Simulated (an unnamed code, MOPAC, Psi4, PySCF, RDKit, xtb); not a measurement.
Two geometries of SMILES c1csc(Sc2ccsc2)c1 (C8H6S3), singlet, relaxed at B3LYP-D3(BJ)/def2-SVP with one dihedral held; other torsions can differ between them too.

Structure A

```
17

C     -3.5620    -0.3045    -2.1486
C     -4.0470    -0.9626    -1.0423
S     -2.7793    -1.6610    -0.1029
C     -1.5652    -1.0585    -1.2020
S      0.1447    -1.3233    -0.8834
C      0.5470    -2.6024    -2.0566
C      1.8992    -3.0681    -2.1787
C      2.0251    -4.0563    -3.1197
S      0.5110    -4.4316    -3.8662
C     -0.3169    -3.2499    -2.9063
C     -2.1408    -0.3501    -2.2356
H     -4.2011     0.2071    -2.8697
H     -5.0848    -1.0639    -0.7270
H      2.7313    -2.6783    -1.5908
H      2.9304    -4.5834    -3.4171
H     -1.3871    -3.0922    -3.0155
H     -1.5507     0.1161    -3.0251
```

Structure B

```
17

C     -3.1882    -0.3119     0.9087
C     -2.9892     0.8855     0.2723
S     -1.4926     0.9057    -0.6065
C     -1.1251    -0.7230    -0.1008
S      0.3278    -1.5894    -0.6191
C      1.3085    -0.2575    -1.2650
C      2.0075     0.7065    -0.4634
C      2.7114     1.5987    -1.2257
S      2.5443     1.2723    -2.9216
C      1.5077    -0.0728    -2.6140
C     -2.1183    -1.2365     0.7035
H     -4.0665    -0.5291     1.5186
H     -3.6264     1.7683     0.2762
H      1.9701     0.7201     0.6257
H      3.3297     2.4300    -0.8903
H      1.0850    -0.6576    -3.4287
H     -2.0792    -2.2377     1.1343
```

Q: Which is lower in energy at the level CCSD(T) on RHF/cc-pVDZ, frozen core // B3LYP-D3(BJ)/def2-SVP (unnamed code), and by how much?

A: A is lower, by 2.79 kJ/mol (dihedral S3–C4–S5–C6: 105° in A, 15° in B).

E(B) − E(A) in kJ/mol at the other levels, on the same two geometries: MMFF94 // B3LYP-D3(BJ)/def2-SVP (RDKit) 4.98; B3LYP/def2-TZVP // B3LYP-D3(BJ)/def2-SVP (Psi4) 4.90; B3LYP-D3(BJ)/def2-TZVP // B3LYP-D3(BJ)/def2-SVP (Psi4) 2.98; PBE/def2-TZVP // B3LYP-D3(BJ)/def2-SVP (Psi4) 4.62; PBE-D3(BJ)/def2-TZVP // B3LYP-D3(BJ)/def2-SVP (Psi4) 3.78; wB97X-D/def2-TZVP // B3LYP-D3(BJ)/def2-SVP (Psi4) 5.06; RHF/cc-pVDZ // B3LYP-D3(BJ)/def2-SVP (unnamed code) 2.71; MP2 on RHF/cc-pVDZ, frozen core // B3LYP-D3(BJ)/def2-SVP (unnamed code) 3.07; CCSD on RHF/cc-pVDZ, frozen core // B3LYP-D3(BJ)/def2-SVP (unnamed code) 2.74; RHF/cc-pVTZ // B3LYP-D3(BJ)/def2-SVP (unnamed code) 3.64; MP2 on RHF/cc-pVTZ, frozen core // B3LYP-D3(BJ)/def2-SVP (unnamed code) 3.36; UFF // B3LYP-D3(BJ)/def2-SVP (RDKit) -4.81; PM3, restricted, heats of formation // B3LYP-D3(BJ)/def2-SVP (MOPAC) 13.87; AM1, restricted, heats of formation // B3LYP-D3(BJ)/def2-SVP (MOPAC) 11.35; GFN1-xTB // B3LYP-D3(BJ)/def2-SVP (xtb) -0.24; restricted B3LYP/6-31G*, spherical d, density fitting // B3LYP-D3(BJ)/def2-SVP (PySCF) 4.50; restricted Hartree-Fock/STO-3G // B3LYP-D3(BJ)/def2-SVP (PySCF) -1.18; restricted MP2 (frozen core)/3-21G // B3LYP-D3(BJ)/def2-SVP (PySCF) 0.48; restricted Hartree-Fock/6-31G*, spherical d, density fitting // B3LYP-D3(BJ)/def2-SVP (PySCF) 3.50.
